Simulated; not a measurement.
## Ligand exchange: KH + Ge(SH)2 → KSH + GeH(SH)

Species: KH, singlet; Ge(SH)2, singlet; KSH `[SH][K]`, singlet; GeH(SH), singlet. The partners trade H for SH: K–H and Ge–SH bonds give way to K–SH and Ge–H.

Shapes, held fixed at every level: PBE0-D4/def2-TZVP. Flexible molecules stand in one conformer, not always the lowest. Programs: an electronic-structure code. Electronic energies: no zero-point or thermal term.

```
               level                    kind  ΔE (kJ/mol)  less CCSD(T)/def2-TZVPP core time (sum over the molecules)
   PBE-D4/def2-TZVPP                     GGA        -56.0                    +23.3                               10 s
r2SCAN-D4/def2-TZVPP                meta-GGA        -70.8                     +8.5                               26 s
 B3LYP-D4/def2-TZVPP           global hybrid        -65.1                    +14.2                               17 s
  wB97M-V/def2-TZVPP  range-separated hybrid        -72.5                     +6.8                               37 s
  wB97X-V/def2-TZVPP  range-separated hybrid        -78.7                     +0.6                               31 s
     CCSD/def2-TZVPP   coupled cluster or CI        -84.9                     -5.6                                  –
  CCSD(T)/def2-TZVPP   coupled cluster or CI        -79.3                      0.0                               28 s
```

The highest level, CCSD(T)/def2-TZVPP, gives ΔE = -79.3 kJ/mol; the levels span -84.9 to -56.0. The column of differences is taken from that level and isn't an error. No measured value is set beside it here. Relativity is left out for Ge. Outer-core shells of Ge, K are correlated, in sets that cover them unevenly. Core time is wall time times threads, on shared x86 and Arm servers, and rough.

Time and hardware: 27 timed runs behind this (inputs of 2 to 5 atoms) took 1.1 to 21 s of wall time each (median 3.1 s), on 2 threads of AMD EPYC 7R13 (where recorded), plus one NVIDIA H100 GPU for one of the runs. Of these: PBE-D4/def2-TZVPP single point (4 runs, 2 to 5 atoms), 1.1 to 1.4 s each on 2 threads; PBE0-D4/def2-TZVP vibrational analysis (3 runs, 2 to 4 atoms), 9.5 to 21 s each on 2 threads. This isn't a like-for-like benchmark. Some hosts and some GPUs were shared, and the program was a development build.
